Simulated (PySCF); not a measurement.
# XPS shifts beside NMR shieldings

Compound: C4H6S2Si.
Atom-mapped SMILES: `[SiH3:1][S:2][c:3]1[cH:4][cH:5][cH:6][s:7]1`

Binding energies: PySCF 2.14.0, delta-SCF UKS SCAN, pcX-2 on the ionised atom, pcseg-1 elsewhere, spin-free X2C. Shieldings: GIAO B3LYP/pcSseg-2, non-relativistic, same geometry.

```
atom  isotropic shielding (ppm)
  C3                       28.2
  C4                       43.9
  C5                       42.9
  C6                       45.1
```

Q: What are the C 1s binding energies of these atoms?

A: 
| atom | environment | C 1s (eV) | isotropic shielding (ppm) |
| --- | --- | --- | --- |
| C4 | aromatic CH carbon | 290.09 | 43.9 |
| C5 | aromatic CH carbon | 290.34 | 42.9 |
| C6 | aromatic CH next to a ring sulfur | 290.43 | 45.1 |
| C3 | substituted aromatic carbon | 291.27 | 28.2 |

Q: Among the listed atoms, is the one with the highest binding energy also the least shielded?

A: Yes: C3 has both (291.27 eV, 28.2 ppm).

By binding energy: C4 < C5 < C6 < C3. By shielding: C3 < C5 < C4 < C6.

Geometry: PBE0-D3(BJ)/def2-SVP, one conformer, isolated molecule.

Shape of the structure used: `[SiH3:1][S:2][c:3]1[cH:4][cH:5][cH:6][s:7]1`: Si1–S2–C3–C4 -177°.

Of two timed runs behind this (inputs of 13 atoms), the shorter took 66 s of wall time and the longer 78 s, on one thread (processor not recorded). Among them: B3LYP/pcSseg-2 NMR shielding, 66 s.
